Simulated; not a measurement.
Born–Oppenheimer molecular dynamics of CH$_{4}$Zn (6 atoms, charge 0, multiplicity 1). It starts from a relaxed structure.

The calculation used an electronic-structure code, RKS revPBE-D4/def2-SVP.

* ensemble: NVE (velocity Verlet)
* time step: 0.5 fs
* steps asked: 166
* starting velocities drawn for: 500 K
* masses: H 2.014 u
* seed: 466524

Frames 0.5 fs apart, positions in Å, forces in eV/Å.

Velocities at 65.0 fs (Å/ps):

```
C -0.39 1.66 -1.59
Zn 0.11 -0.19 1.24
H 19.76 -10.41 -12.59
H -7.77 15.19 2.17
H -7.65 -10.00 -0.04
H -5.47 1.44 -20.32
```

```xyz
6
Properties=species:S:1:pos:R:3:forces:R:3 time_fs=65.0 energy_less_start_eV=0.088 T=331
C -0.162 -0.424 -0.578 -1.31 1.50 0.04
Zn 0.309 0.695 0.975 0.07 0.28 0.20
H 0.619 -1.119 -0.814 0.93 -0.85 -0.40
H -1.101 -1.000 -0.336 0.37 0.33 -0.37
H -0.324 0.294 -1.466 0.01 -0.94 0.83
H 0.655 1.693 2.179 -0.08 -0.32 -0.29
6
Properties=species:S:1:pos:R:3:forces:R:3 time_fs=65.5 energy_less_start_eV=0.064 T=377
C -0.162 -0.423 -0.579 -0.95 1.15 0.00
Zn 0.310 0.695 0.976 0.06 0.25 0.11
H 0.629 -1.125 -0.821 0.53 -0.54 -0.28
H -1.105 -0.992 -0.336 0.40 0.27 -0.36
H -0.328 0.288 -1.466 0.02 -0.85 0.75
H 0.652 1.694 2.168 -0.06 -0.27 -0.22
6
Properties=species:S:1:pos:R:3:forces:R:3 time_fs=66.0 energy_less_start_eV=0.046 T=412
C -0.163 -0.421 -0.579 -0.56 0.78 -0.01
Zn 0.310 0.695 0.977 0.04 0.20 0.02
H 0.640 -1.131 -0.828 0.13 -0.23 -0.15
H -1.108 -0.984 -0.335 0.40 0.21 -0.35
H -0.332 0.281 -1.464 0.02 -0.73 0.64
H 0.649 1.694 2.158 -0.04 -0.23 -0.15
6
Properties=species:S:1:pos:R:3:forces:R:3 time_fs=66.5 energy_less_start_eV=0.037 T=430
C -0.164 -0.420 -0.580 -0.17 0.41 0.01
Zn 0.310 0.694 0.977 0.03 0.16 -0.07
H 0.652 -1.138 -0.835 -0.24 0.06 -0.02
H -1.111 -0.975 -0.335 0.39 0.14 -0.34
H -0.336 0.274 -1.462 0.02 -0.59 0.49
H 0.646 1.694 2.147 -0.02 -0.17 -0.07
6
Properties=species:S:1:pos:R:3:forces:R:3 time_fs=67.0 energy_less_start_eV=0.037 T=429
C -0.164 -0.419 -0.581 0.20 0.06 0.05
Zn 0.310 0.694 0.978 0.01 0.10 -0.17
H 0.662 -1.144 -0.842 -0.59 0.32 0.10
H -1.113 -0.967 -0.336 0.37 0.06 -0.31
H -0.339 0.266 -1.460 0.01 -0.43 0.32
H 0.643 1.694 2.136 0.00 -0.11 0.01
6
Properties=species:S:1:pos:R:3:forces:R:3 time_fs=67.5 energy_less_start_eV=0.046 T=412
C -0.165 -0.417 -0.582 0.54 -0.26 0.12
Zn 0.310 0.694 0.979 -0.01 0.05 -0.27
H 0.673 -1.150 -0.849 -0.89 0.55 0.20
H -1.115 -0.958 -0.336 0.33 -0.03 -0.29
H -0.343 0.257 -1.456 0.00 -0.25 0.13
H 0.640 1.693 2.125 0.02 -0.05 0.10
6
Properties=species:S:1:pos:R:3:forces:R:3 time_fs=68.0 energy_less_start_eV=0.062 T=380
C -0.165 -0.416 -0.582 0.85 -0.55 0.22
Zn 0.310 0.694 0.979 -0.03 -0.01 -0.37
H 0.682 -1.156 -0.856 -1.14 0.73 0.29
H -1.116 -0.950 -0.337 0.28 -0.12 -0.25
H -0.347 0.248 -1.453 -0.01 -0.06 -0.08
H 0.638 1.693 2.114 0.05 0.01 0.18
6
Properties=species:S:1:pos:R:3:forces:R:3 time_fs=68.5 energy_less_start_eV=0.084 T=338
C -0.166 -0.414 -0.583 1.12 -0.81 0.34
Zn 0.310 0.694 0.980 -0.05 -0.07 -0.47
H 0.690 -1.161 -0.862 -1.34 0.88 0.37
H -1.117 -0.941 -0.339 0.23 -0.21 -0.22
H -0.351 0.239 -1.450 -0.03 0.13 -0.29
H 0.635 1.692 2.104 0.07 0.08 0.27
6
Properties=species:S:1:pos:R:3:forces:R:3 time_fs=69.0 energy_less_start_eV=0.109 T=291
C -0.166 -0.413 -0.584 1.34 -1.02 0.46
Zn 0.310 0.694 0.980 -0.07 -0.13 -0.57
H 0.696 -1.164 -0.868 -1.49 0.98 0.44
H -1.118 -0.933 -0.340 0.17 -0.30 -0.18
H -0.354 0.230 -1.447 -0.05 0.32 -0.51
H 0.632 1.692 2.094 0.09 0.14 0.36
6
Properties=species:S:1:pos:R:3:forces:R:3 time_fs=69.5 energy_less_start_eV=0.134 T=244
C -0.166 -0.412 -0.584 1.52 -1.18 0.58
Zn 0.310 0.694 0.981 -0.09 -0.18 -0.67
H 0.700 -1.167 -0.873 -1.60 1.05 0.49
H -1.119 -0.925 -0.342 0.11 -0.39 -0.14
H -0.358 0.222 -1.445 -0.06 0.49 -0.70
H 0.629 1.692 2.084 0.12 0.21 0.44
6
Properties=species:S:1:pos:R:3:forces:R:3 time_fs=70.0 energy_less_start_eV=0.155 T=202
C -0.165 -0.412 -0.585 1.65 -1.29 0.68
Zn 0.310 0.694 0.981 -0.11 -0.24 -0.77
H 0.703 -1.168 -0.878 -1.66 1.08 0.52
H -1.119 -0.918 -0.344 0.05 -0.47 -0.10
H -0.362 0.214 -1.444 -0.07 0.64 -0.86
H 0.627 1.692 2.075 0.14 0.27 0.52
6
Properties=species:S:1:pos:R:3:forces:R:3 time_fs=70.5 energy_less_start_eV=0.171 T=171
C -0.165 -0.411 -0.585 1.73 -1.34 0.75
Zn 0.310 0.694 0.982 -0.12 -0.29 -0.85
H 0.703 -1.168 -0.882 -1.68 1.08 0.55
H -1.119 -0.911 -0.346 0.00 -0.54 -0.06
H -0.366 0.207 -1.443 -0.08 0.76 -0.98
H 0.625 1.692 2.066 0.16 0.33 0.59
```

Of the whole run (83 fs, mean temperature of the second half 254 K): The conserved energy stayed within 0.23 meV per atom of its start (net change 0.1 meV per atom), so the integration is sound. The temperature averaged 0.51 of the 500 K drawn at the start: a run that starts near a minimum puts about half its kinetic energy into the potential. A run of 0.083 ps of so small a system gives no equilibrium averages.

Run time: 3.7 min on 1 thread of Arm Neoverse V2 (shared host), peak memory 0.11 GiB.
